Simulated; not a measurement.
`B/C=C/B` + `CCNC(C)(C)C` → `BN(CC)C(C)(C)C` + `BC=C`  (ligand exchange at a B–C bond)

Calculated with an electronic-structure code (gas phase, PBE0-D4/def2-TZVP geometries, no zero-point term in ΔE). CBS: MP2 limit from def2 TZ/QZ plus the TZ coupled-cluster correction, frozen cores. DFT in def2-TZVPP. B3LYP here is the variant with VWN-RPA as its local correlation; programs differ in this. HSE06 is defined as in plane-wave codes. One conformer a species, not always the lowest.

| level | ΔE (kJ/mol) | difference from CCSD(T)/CBS |
| --- | --- | --- |
| LDA (SPW92) | -156.4 | -13.5 |
| PBE-D4 | -141.8 | 1.1 |
| revPBE-D4 | -140.8 | 2.1 |
| BLYP-D4 | -142.4 | 0.5 |
| r2SCAN-D4 | -140.7 | 2.2 |
| B97M-V | -136.4 | 6.5 |
| PBE0-D4 | -139.1 | 3.8 |
| B3LYP-D4 | -140.3 | 2.6 |
| r2SCANh-D4 | -140.1 | 2.8 |
| HSE06-D4 | -138.7 | 4.2 |
| BHLYP-D4 | -136.7 | 6.2 |
| ωB97X-V | -138.4 | 4.5 |
| ωB97M-V | -142.8 | 0.1 |
| PBE-QIDH | -139.9 | 3.0 |
| PBE | -136.3 | 6.6 |
| revPBE | -127.3 | 15.6 |
| BLYP | -131.3 | 11.6 |
| r2SCAN | -138.9 | 4.0 |
| PBE0 | -134.2 | 8.7 |
| B3LYP | -131.8 | 11.1 |
| r2SCANh | -138.2 | 4.7 |
| r2SCAN0 | -137.2 | 5.7 |
| HSE06 | -134.0 | 8.9 |
| BHLYP | -130.1 | 12.8 |
| CAM-B3LYP | -137.4 | 5.5 |
| LC-ωPBE | -138.3 | 4.6 |
| RPA@PBE/def2-TZVPP | -144.3 | -1.4 |
| HF/def2-SVP | -120.6 | 22.3 |
| MP2/def2-SVP | -155.5 | -12.6 |
| CCSD/def2-SVP | -150.3 | -7.4 |
| CCSD(T)/def2-SVP | -154.9 | -12.0 |
| HF/def2-TZVPP | -115.4 | 27.5 |
| MP2/def2-TZVPP | -147.5 | -4.6 |
| SCS-MP2/def2-TZVPP | -142.6 | 0.3 |
| CCSD/def2-TZVPP | -140.3 | 2.6 |
| CCSD(T)/def2-TZVPP | -144.8 | -1.9 |
| MP2/def2-QZVPP | -146.4 | -3.5 |
| HF/CBS(def2) | -115.4 | 27.5 |
| MP2/CBS(def2) | -145.6 | -2.7 |
| CCSD/CBS(def2) | -138.3 | 4.6 |
| CCSD(T)/CBS | -142.9 | 0 |

Largest T1 diagnostic among the species: 0.011.

The D4 term adds −8.6 kJ/mol with B3LYP and −4.9 kJ/mol with PBE0; it sums over pairs of atoms, weighted by their polarisabilities, and B3LYP, whose exchange is more repulsive, gets the larger term. At CCSD(T), def2-SVP lies −12.0 kJ/mol from the extrapolated value and def2-TZVPP −1.9 kJ/mol.

CCSD(T)/CBS has its own doubt, a few kJ/mol and more with outer-core shells, so smaller differences from it don't rank the levels.

Wall-clock times of runs on species here (8 to 24 atoms): HSE06-D4/def2-TZVPP single point, 1.6 s on 2 threads; PBE-D4/def2-TZVPP single point (4 runs), 2 to 4.6 s each on 2 to 4 threads, plus one NVIDIA H100 GPU for 2 of the runs; B3LYP-D4/def2-TZVPP single point (4 runs), 2.8 to 9 s each on 2 to 4 threads, plus one NVIDIA H100 GPU for 2 of the runs; PBE0-D4/def2-TZVP vibrational analysis (2 runs), 58 s to 2 min each on 2 threads. They ran on AMD EPYC 7R13 or Arm Neoverse V1 (where recorded). Some hosts and some GPUs were shared with other jobs. The program was a development build.
